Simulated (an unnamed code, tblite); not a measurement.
Two members of one family (Octafluoroporphyrin complexes), computed with the unnamed code in the gas phase; def2 core potentials for Os, no spin–orbit coupling. The two geometries come from different levels. HOMO and LUMO are taken over both spins. Binding counts from free atoms in the multiplicity of their measured ground term, without zero-point energy. Singlets are spin-restricted. Names give formal oxidation states. The structures are stationary points that may keep the symmetry of their start. Remarks come from the PBE and PBE0 runs and from stability tests at other levels; not every state was tested.

First: CrCl octafluoroporphyrin (quartet, charge 0, PBE-D4/def2-SVP geometry).

```xyz
38

F     0.1532   -5.0857   -2.0362
C    -0.1958   -3.8055   -1.9636
C    -1.0365   -3.0909   -2.7827
F    -1.7096   -3.5035   -3.8515
C    -1.0719   -1.7391   -2.2727
C    -1.8289   -0.7150   -2.8362
C    -1.8607    0.5913   -2.3507
N    -1.1682    1.0727   -1.2583
C    -1.5104    2.4044   -1.1295
C    -1.0576    3.2804   -0.1460
C    -0.1713    2.9255    0.8684
N     0.3877    1.6774    1.0637
C     1.1829    1.7746    2.1887
C     1.9273    0.7456    2.7627
C     1.9739   -0.5560    2.2660
N     1.3053   -1.0297    1.1538
C     1.6236   -2.3691    1.0448
C     1.1568   -3.2495    0.0718
C     0.2831   -2.8898   -0.9529
N    -0.2503   -1.6336   -1.1676
C     2.5340   -2.7438    2.1035
F     3.0364   -3.9648    2.2574
C     2.7501   -1.6189    2.8612
F     3.5171   -1.4715    3.9371
C     1.1406    3.1241    2.7040
F     1.8174    3.5371    3.7710
C     0.3010    3.8377    1.8841
F    -0.0447    5.1196    1.9550
C    -2.4262    2.7774   -2.1840
F    -2.9245    4.0003   -2.3402
C    -2.6437    1.6529   -2.9417
F    -3.4076    1.5065   -4.0199
H    -2.4372   -0.9506   -3.7195
H    -1.4203    4.3165   -0.1728
H     2.5140    0.9745    3.6623
H     1.4978   -4.2924    0.1150
Cr   -0.1189   -0.0374    0.0890
Cl   -1.8179   -0.5719    1.3667
```

```tsv
level	HOMO (eV)	LUMO (eV)	gap (eV)	binding per atom (eV)
PBE-D4/def2-SVP	-5.22	-3.76	1.45	5.89
PBE0-D4/def2-SVP	-6.60	-3.44	3.16	5.63
```

Metal–donor distances: 4 × N 2.04 Å, 1 × Cl 2.19 Å. Remarks: spin-contaminated (⟨S²⟩ up to 1.74) (doublet).

Second: OsCO octafluoroporphyrin (singlet, charge 0, r2SCAN-D4/def2-SVP geometry).

```xyz
39

F     0.908    2.632   -4.728
C     0.316    1.794   -3.892
C    -0.766    0.989   -4.112
F    -1.486    0.851   -5.213
C    -1.033    0.284   -2.881
C    -2.071   -0.623   -2.688
C    -2.369   -1.270   -1.492
N    -1.675   -1.148   -0.309
C    -2.303   -1.937    0.630
C    -1.926   -2.084    1.963
C    -0.862   -1.433    2.580
N     0.013   -0.556    1.977
C     0.902   -0.123    2.936
C     1.939    0.785    2.743
C     2.237    1.433    1.547
N     1.577    1.268    0.349
C     2.171    2.100   -0.575
C     1.793    2.247   -1.907
C     0.729    1.595   -2.525
N    -0.110    0.675   -1.937
C     3.243    2.819    0.068
F     4.003    3.713   -0.543
C     3.284    2.409    1.370
F     4.093    2.807    2.340
C     0.572   -0.750    4.192
F     1.226   -0.531    5.322
C    -0.511   -1.555    3.973
F    -1.169   -2.310    4.837
C    -3.438   -2.578    0.014
F    -4.264   -3.391    0.653
C    -3.479   -2.169   -1.289
F    -4.354   -2.486   -2.230
H    -2.723   -0.827   -3.542
H    -2.531   -2.750    2.583
H     2.560    1.027    3.610
H     2.366    2.954   -2.513
Os    0.079   -0.097   -0.034
C     1.174   -1.445   -0.491
O     1.886   -2.321   -0.789
```

Question: Estimate how these quantities change from the first to the second (second minus first).

Answer: 
```csv
level,Δ HOMO (eV),Δ LUMO (eV),Δ gap (eV),Δ binding per atom (eV)
PBE-D4/def2-SVP,-0.11,0.30,0.41,0.18
PBE0-D4/def2-SVP,0.01,0.30,0.29,0.17
```

Metal–donor distances: 4 × N 2.06 Å, 1 × C 1.80 Å. The relaxed triplet lies at 1.71 eV (revPBE-D4/def2-TZVP) to 1.94 eV (PBE0-D4/def2-TZVP) from the singlet. Remarks: restricted SCF unstable in HF.

Timing on AMD EPYC 7R13: PBE-D4/def2-SVP single point in the unnamed code (3 runs, 38 to 39 atoms), 4.7 to 8.5 s each on one NVIDIA H100 GPU, with 2 to 4 threads; revPBE-D4/def2-TZVP single point in the unnamed code (2 runs, 39 atoms), 8.5 to 14 s each on one NVIDIA H100 GPU, with 4 threads; PBE-D4/def2-TZVP single point in the unnamed code (4 runs, 39 atoms), 10 to 20 s each on one NVIDIA H100 GPU, with 4 threads; r2SCAN-D4/def2-TZVP single point in the unnamed code (4 runs, 39 atoms), 9.5 to 29 s each on one NVIDIA H100 GPU, with 4 threads; r2SCAN-D4/def2-SVP relaxation in the unnamed code (39 atoms), 33 s on one NVIDIA H100 GPU, with 4 threads; PBE-D4/def2-SVP relaxation in the unnamed code (38 atoms), 38 s on one NVIDIA H100 GPU, with 2 threads. This isn't a like-for-like benchmark. The hosts and some GPUs were shared, so the times are rough. The unnamed code was a development build.
